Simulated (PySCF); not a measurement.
Isomers of C6H12N2.

All values: PBE0/pcSseg-1 (PySCF) at GFN2-xTB geometries, gas phase, one conformer each.

Question: Rank by HOMO energy, lowest first.
A. `[CH2:1]=[N:2]/[N:3]=[C:4](\[CH3:5])[CH:6]([CH3:7])[CH3:8]` with C1–N2–N3–C4 -101°, N3–C4–C6–C7 -128°
B. `[NH2:1][C@@H:2]1[C@H:3]2[CH2:4][CH2:5][C@@H:6]([NH2:7])[C@@H:8]12` with H–N1–C2–C3 154° and 35°, C5–C6–N7–H 176° and -65°, N1–C2–C3–C4 152°, C2–C3–C4–C5 49°, C3–C4–C5–C6 26°, C4–C5–C6–N7 -145°
C. `[CH3:1]/[CH:2]=[N:3]/[N:4]=[C:5](/[CH3:6])[CH2:7][CH3:8]` with C2–N3–N4–C5 -97°, N4–C5–C7–C8 -110°
D. `[CH2:1]=[CH:2][N:3]1[NH:4][CH2:5][CH2:6][C@@H:7]1[CH3:8]` with C1–C2–N3–N4 20°, C2–N3–N4–C5 89°, N3–N4–C5–C6 38°, N4–C5–C6–C7 -16°, C5–C6–C7–C8 107°
E. `[CH3:1][CH2:2][CH2:3][N:4]1[CH2:5][CH2:6][CH:7]=[N:8]1` with C1–C2–C3–N4 175°, C2–C3–N4–C5 75°, C3–N4–C5–C6 155°, N4–C5–C6–C7 -10°, C5–C6–C7–N8 5°, C3–N4–N8–C7 -153°

Answer: A (-6.66 eV), C (-6.53 eV), B (-6.07 eV), E (-5.65 eV), D (-5.45 eV).

Question: Rank by the lowest Hirshfeld charge on any atom, highest value first.
A. `[CH2:1]=[CH:2][CH2:3][NH:4][N:5]=[C:6]([CH3:7])[CH3:8]` with C1–C2–C3–N4 131°, C2–C3–N4–N5 157°, C3–N4–N5–C6 159°
B. `[CH2:1]=[CH:2][CH2:3][N:4]([CH:5]=[CH2:6])[NH:7][CH3:8]` with C1–C2–C3–N4 125°, C2–C3–N4–C5 -67°, C3–N4–C5–C6 161°, C3–N4–N7–C8 118°
C. `[H]/[N:6]=[CH:5]/[C:4]1([N:2]([CH3:1])[CH3:3])[CH2:7][CH2:8]1` with C1–N2–C4–C5 -66°, N2–C4–C5–N6 -178°
D. `[NH2:1][C@@H:2]1[C@H:3]2[CH2:4][CH2:5][C@@H:6]([NH2:7])[C@@H:8]12` with H–N1–C2–C3 154° and 35°, C5–C6–N7–H 176° and -65°, N1–C2–C3–C4 152°, C2–C3–C4–C5 49°, C3–C4–C5–C6 26°, C4–C5–C6–N7 -145°

Answer: A (-0.126 e), B (-0.174 e), C (-0.226 e), D (-0.238 e).

Question: Rank by HOMO–LUMO gap, highest first.
A. `[CH3:1][CH2:2]/[CH:3]=[N:4]/[NH:5][CH:6]1[CH2:7][CH2:8]1` with C1–C2–C3–N4 -1°, C3–N4–N5–C6 -18°, N4–N5–C6–C7 93°
B. `[NH2:1][C@@H:2]1[C@H:3]2[CH2:4][CH2:5][C@@H:6]([NH2:7])[C@@H:8]12` with H–N1–C2–C3 154° and 35°, C5–C6–N7–H 176° and -65°, N1–C2–C3–C4 152°, C2–C3–C4–C5 49°, C3–C4–C5–C6 26°, C4–C5–C6–N7 -145°
C. `[CH3:1][CH2:2][CH2:3][N:4]1[CH2:5][CH2:6][CH:7]=[N:8]1` with C1–C2–C3–N4 175°, C2–C3–N4–C5 75°, C3–N4–C5–C6 155°, N4–C5–C6–C7 -10°, C5–C6–C7–N8 5°, C3–N4–N8–C7 -153°
D. `[CH:1]#[C:2][C@@H:3]([CH3:4])[C@H:5]([NH2:6])[CH2:7][NH2:8]` with C2–C3–C5–N6 71°, C3–C5–N6–H -58° and -174°, C3–C5–C7–N8 177°, C5–C7–N8–H -176° and 65°
E. `[H]/[N:6]=[CH:5]/[C:4]1([N:2]([CH3:1])[CH3:3])[CH2:7][CH2:8]1` with C1–N2–C4–C5 -66°, N2–C4–C5–N6 -178°
F. `[CH3:1]/[CH:2]=[N:3]\[N:4]=[CH:5]/[CH:6]([CH3:7])[CH3:8]` with C2–N3–N4–C5 -102°, N4–C5–C6–C7 111°

Answer: D (7.76 eV), B (7.44 eV), A (6.92 eV), F (6.68 eV), C (6.20 eV), E (6.06 eV).

All values together:

```tsv
SMILES	μ (D)	HOMO (eV)	LUMO (eV)	lowest IAO charge (e)	highest IAO charge (e)	lowest Hirshfeld charge (e)	highest Hirshfeld charge (e)
CC/C=N/NC1CC1	1.82	-6.11	0.82	-0.415 (C)	+0.274 (H)	-0.125 (C)	+0.122 (H)
C/C=N\N=C/C(C)C	2.33	-6.63	0.05	-0.459 (C)	+0.158 (H)	-0.122 (C)	+0.051 (H)
C=CCNN(C)C=C	0.62	-5.69	0.20	-0.439 (C)	+0.237 (H)	-0.173 (C)	+0.100 (H)
[H]/N=C/C1(N(C)C)CC1	1.93	-6.18	-0.11	-0.463 (N)	+0.251 (H)	-0.226 (N)	+0.110 (H)
C=CCNN=C(C)C	1.79	-5.96	0.27	-0.464 (C)	+0.226 (H)	-0.126 (C)	+0.104 (H)
CCCN1CCC=N1	2.06	-5.65	0.55	-0.419 (C)	+0.158 (H)	-0.118 (N)	+0.052 (H)
C=CCN(C=C)NC	0.44	-5.64	0.32	-0.440 (C)	+0.238 (H)	-0.174 (C)	+0.104 (H)
N[C@@H]1[C@H]2CC[C@@H](N)[C@@H]12	2.39	-6.07	1.36	-0.581 (N)	+0.247 (H)	-0.238 (N)	+0.111 (H)
C/C=N/N=C(/C)CC	2.03	-6.53	0.15	-0.433 (C)	+0.164 (H)	-0.123 (C)	+0.078 (C)
C=N/N=C(\C)C(C)C	2.02	-6.66	-0.09	-0.458 (C)	+0.160 (H)	-0.123 (C)	+0.080 (C)
C=CN1NCC[C@@H]1C	1.70	-5.45	0.99	-0.439 (C)	+0.256 (H)	-0.173 (C)	+0.114 (H)
C#C[C@@H](C)[C@H](N)CN	2.34	-6.60	1.16	-0.584 (N)	+0.251 (H)	-0.246 (N)	+0.112 (H)
```

Conformers: `[CH3:1][CH2:2]/[CH:3]=[N:4]/[NH:5][CH:6]1[CH2:7][CH2:8]1` with C1–C2–C3–N4 -1°, C3–N4–N5–C6 -18°, N4–N5–C6–C7 93°; `[CH3:1]/[CH:2]=[N:3]\[N:4]=[CH:5]/[CH:6]([CH3:7])[CH3:8]` with C2–N3–N4–C5 -102°, N4–C5–C6–C7 111°; `[CH2:1]=[CH:2][CH2:3][NH:4][N:5]([CH3:6])[CH:7]=[CH2:8]` with C1–C2–C3–N4 -133°, C2–C3–N4–N5 -178°, C3–N4–N5–C6 121°, N4–N5–C7–C8 11°; `[H]/[N:6]=[CH:5]/[C:4]1([N:2]([CH3:1])[CH3:3])[CH2:7][CH2:8]1` with C1–N2–C4–C5 -66°, N2–C4–C5–N6 -178°; `[CH2:1]=[CH:2][CH2:3][NH:4][N:5]=[C:6]([CH3:7])[CH3:8]` with C1–C2–C3–N4 131°, C2–C3–N4–N5 157°, C3–N4–N5–C6 159°; `[CH3:1][CH2:2][CH2:3][N:4]1[CH2:5][CH2:6][CH:7]=[N:8]1` with C1–C2–C3–N4 175°, C2–C3–N4–C5 75°, C3–N4–C5–C6 155°, N4–C5–C6–C7 -10°, C5–C6–C7–N8 5°, C3–N4–N8–C7 -153°; `[CH2:1]=[CH:2][CH2:3][N:4]([CH:5]=[CH2:6])[NH:7][CH3:8]` with C1–C2–C3–N4 125°, C2–C3–N4–C5 -67°, C3–N4–C5–C6 161°, C3–N4–N7–C8 118°; `[NH2:1][C@@H:2]1[C@H:3]2[CH2:4][CH2:5][C@@H:6]([NH2:7])[C@@H:8]12` with H–N1–C2–C3 154° and 35°, C5–C6–N7–H 176° and -65°, N1–C2–C3–C4 152°, C2–C3–C4–C5 49°, C3–C4–C5–C6 26°, C4–C5–C6–N7 -145°; `[CH3:1]/[CH:2]=[N:3]/[N:4]=[C:5](/[CH3:6])[CH2:7][CH3:8]` with C2–N3–N4–C5 -97°, N4–C5–C7–C8 -110°; `[CH2:1]=[N:2]/[N:3]=[C:4](\[CH3:5])[CH:6]([CH3:7])[CH3:8]` with C1–N2–N3–C4 -101°, N3–C4–C6–C7 -128°; `[CH2:1]=[CH:2][N:3]1[NH:4][CH2:5][CH2:6][C@@H:7]1[CH3:8]` with C1–C2–N3–N4 20°, C2–N3–N4–C5 89°, N3–N4–C5–C6 38°, N4–C5–C6–C7 -16°, C5–C6–C7–C8 107°; `[CH:1]#[C:2][C@@H:3]([CH3:4])[C@H:5]([NH2:6])[CH2:7][NH2:8]` with C2–C3–C5–N6 71°, C3–C5–N6–H -58° and -174°, C3–C5–C7–N8 177°, C5–C7–N8–H -176° and 65°.

Cost: 12 timed runs behind this (PBE0/pcSseg-1 NMR shielding; inputs of 20 atoms) needed 25 to 95 s of wall time each (median 33 s), on one thread of Arm Neoverse V1 or Arm Neoverse V2 (where recorded). Some hosts were shared with other jobs, which can slow a run.
